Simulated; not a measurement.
Species: Hf@Si16, charge 0, multiplicity 1, gas phase. Level: B3LYP-D3(BJ)/def2-SVPD // PBE-D3(BJ)/def2-SVP. B3LYP has the VWN-RPA correlation part, as in Gaussian. The multiplicity was assumed; other spin states weren't computed. def2 core potentials replace the inner electrons of Hf. 1 Ha = 27.2114 eV.

| state (all at the geometry of the parent) | total energy (Ha) |
|---|---|
| parent, N electrons | -4678.93866 |
| N − 1 electrons | -4678.65567 |
| N + 1 electrons | -4679.00896 |

### Question
Work out the vertical ionisation energy, the vertical electron affinity, and from them the chemical potential μ = −(IE + EA)/2, the hardness η = IE − EA and the electrophilicity μ²/(2η).

### Answer
IE = E(N − 1) − E(N) = 0.28299 Ha = 7.70 eV. EA = E(N) − E(N + 1) = 0.07030 Ha = 1.91 eV. Both are measured against an electron at rest far away. Fundamental gap IE − EA = 5.79 eV. μ = −(7.70 + 1.91)/2 = -4.80 eV. η = 5.79 eV. μ²/(2η) = 1.99 eV.
